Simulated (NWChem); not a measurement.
Molecule: C₃H₆O₂; SMILES O1COC1C

```xyz
11

C      0.2690    -1.7477     0.0000
C     -0.4432    -0.4274     0.0000
O     -0.0355     0.4661    -1.0245
C      0.2688     1.3832     0.0000
O     -0.0355     0.4661     1.0245
H      1.3565    -1.5900     0.0000
H     -0.0140    -2.3251     0.8927
H     -0.0140    -2.3251    -0.8927
H     -1.5459    -0.5668     0.0000
H      1.3266     1.7130     0.0000
H     -0.3981     2.2708     0.0000
```
Atoms are numbered in this order, from 1.

All runs: NWChem. The geometry was optimised at PBE0/def2-SVP. GIAO values for the isolated, static molecule; σ is the absolute isotropic shielding, δ = σ(reference) − σ with the isolated reference molecule computed at the same levels (13C: tetramethylsilane, 1H: tetramethylsilane, 17O: water).

Q: Predict the results for PBE0/pcSseg-1. Quantities: δ C2 (ppm); δ O3 (ppm); δ C4 (ppm); δ H6 (rotor mean) (ppm); δ H9 (ppm); δ H10 (ppm); δ H11 (ppm).

A: The δ C2 (ppm) is 114.4 and the δ O3 (ppm) comes out as 76.0. The δ C4 (ppm) comes out as 105.0 and the δ H6 (rotor mean) (ppm) comes out as 1.46. The δ H9 (ppm) is 6.32. The δ H10 (ppm) is 5.94 and the δ H11 (ppm) is 6.26.
